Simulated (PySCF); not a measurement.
C6H9FOSi.
SMILES: `C#C[C@@H]1COC[C@@H](F)[SiH2]1`

All values: B3LYP/def2-SVPD (PySCF, non-relativistic), on one gas-phase PBE0-D3(BJ)/def2-SVP geometry that isn't relaxed in the solvent. The solvent is an IEF-PCM continuum (Bondi radii, 1.10 Å for H, scaled by 1.2), and excitations are vertical TDDFT with non-equilibrium linear response and a frozen core. The model holds no explicit solvent molecules, cavitation or dispersion.

Gas-phase singlets (H = HOMO, L = LUMO):

```
state  E (eV)  λ (nm)      f             leading configurations
   S1   6.136     202  0.007       H→L 35%, H→L+2 33%, H→L+3 9%
   S2   6.460     192  0.008  H→L+3 41%, H-1→L 23%, H-1→L+2 14%
   S3   6.544     189  0.007                 H→L+1 70%, H→L 11%
   S4   6.589     188  0.020    H→L+1 23%, H→L 22%, H-1→L+3 16%
   S5   6.729     184  0.006    H→L+2 36%, H→L 22%, H-1→L+3 17%
```

Problem. What are the lowest 5 singlets in acetone (ε = 20.49)?

Solution. 
| state | E (eV) | λ (nm) | f | leading configurations | change by rank (eV) |
| --- | --- | --- | --- | --- | --- |
| S1 | 6.167 | 201 | 0.009 | H→L 46%, H→L+2 13%, H→L+3 12% | +0.031 |
| S2 | 6.502 | 191 | 0.013 | H→L+3 46%, H-1→L 26%, H-1→L+2 8% | +0.042 |
| S3 | 6.615 | 187 | 0.011 | H→L+1 62%, H→L 25% | +0.071 |
| S4 | 6.680 | 186 | 0.026 | H-1→L+3 24%, H→L+1 20%, H-2→L+3 15% | +0.091 |
| S5 | 6.858 | 181 | 0.013 | H→L+2 43%, H→L 16%, H-1→L+3 9% | +0.129 |

Problem. How do the frontier levels move from gas to acetone?

Solution. 
```csv
orbital,gas (eV),solvent (eV),change (eV)
LUMO+2,0.46,0.60,+0.14
LUMO+1,0.22,0.40,+0.18
LUMO,0.10,0.24,+0.14
HOMO,-7.20,-7.16,+0.04
HOMO-1,-7.50,-7.45,+0.05
HOMO-2,-8.01,-7.98,+0.03
HOMO-3,-8.68,-8.56,+0.12
```

The HOMO–LUMO gap goes from 7.30 to 7.41 eV.

Of two timed runs behind this (TDDFT B3LYP/def2-SVPD; inputs of 18 atoms), the shorter took 1.9 min of wall time and the longer 13 min, on one thread of Arm Neoverse N1. The hosts were shared with other jobs.
